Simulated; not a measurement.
`F[SiH2][CH2][AlH2]` + `[F][Al]([F])[SH]` → `[F][Al]([F])[S][AlH2]` + `C[SiH2]F` at 400 K and 1 bar (ligand exchange at the Al–C bond).

Gas-phase electronic energies from the program, PBE0-D4/def2-TZVP geometries. CCSD(T)/CBS is the MP2 limit (def2-TZVPP, def2-QZVPP) plus CCSD(T) − MP2 in def2-TZVPP, frozen cores. Each species was taken in one conformer, which may not be the lowest. Close contacts that the SMILES don't draw, and that count in the energies: Al···F 1.99 Å in `[F][Al]([F])[S][AlH2]`.

```json
{"species": "`F[SiH2][CH2][AlH2]`", "CCSD(T)/CBS energy (Eh)": "-672.60811", "H − E (kJ/mol)": "189.7", "S (J/(mol·K))": "384.8"}
{"species": "`[F][Al]([F])[SH]`", "CCSD(T)/CBS energy (Eh)": "-840.18239", "H − E (kJ/mol)": "63.9", "S (J/(mol·K))": "338.6"}
{"species": "`[F][Al]([F])[S][AlH2]`", "CCSD(T)/CBS energy (Eh)": "-1082.83856", "H − E (kJ/mol)": "91.2", "S (J/(mol·K))": "381.2"}
{"species": "`C[SiH2]F`", "CCSD(T)/CBS energy (Eh)": "-430.00374", "H − E (kJ/mol)": "171.0", "S (J/(mol·K))": "310.0"}
```

H − E and S are ideal-gas, rigid-rotor, harmonic terms from PBE0-D4/def2-TZVP, for one conformer and one mirror image of each species. 1 Eh = 2625.50 kJ/mol, R = 8.31446 J/(mol·K).

By hand: ΔE, ΔH, ΔS and ΔG.

ΔE = (-1082.83856) + (-430.00374) − (-672.60811) − (-840.18239) = -0.05180 Eh = -136.0 kJ/mol. Δ(H − E) = 91.2 + 171.0 − 189.7 − 63.9 = 8.6, so ΔH = -127.4 kJ/mol. ΔS = 381.2 + 310.0 − 384.8 − 338.6 = -32.2 J/(mol·K). ΔG = -127.4 − 400 × (-32.2)/1000 = -114.5 kJ/mol.

By hand: the equilibrium constant, and the temperature at which ΔG would vanish if ΔH and ΔS stayed fixed.

log₁₀ K = −ΔG/(RT ln 10) = 15.0. ΔG = 0 at ΔH/ΔS = 3957 K, far beyond where these terms or the molecules hold.

ΔH outweighs TΔS. A doubt of 5 kJ/mol in ΔE shifts log₁₀ K by 0.7 here. Other conformers and mirror images would add mixing entropy, several J/(mol·K) or more a flexible species. Modes under 60 cm⁻¹, often nearly free rotors, make the harmonic entropy too high. These are equilibria of isolated gas molecules and say nothing of rates. Largest T1 diagnostic: 0.012 (customary marks: 0.02 for closed shells, 0.045 for open ones).

Wall-clock times of runs on species here (5 to 10 atoms): PBE0-D4/def2-TZVPP single point (4 runs), 1.1 to 4.7 s each on 2 threads; MP2/def2-QZVPP single point (4 runs), 5.5 to 28 s each on 2 threads; PBE0-D4/def2-TZVP relaxation (4 runs), 10 to 48 s each on 2 threads; CCSD(T)/def2-TZVPP single point (4 runs), 1.9 s to 2 min each on 2 threads, plus one NVIDIA H100 GPU for one of the runs; PBE0-D4/def2-TZVP vibrational analysis (4 runs), 26 s to 2.9 min each on 2 threads. They ran on AMD EPYC 7R13 or Arm Neoverse V1 (where recorded). Some hosts and some GPUs were shared with other jobs. The program was a development build.
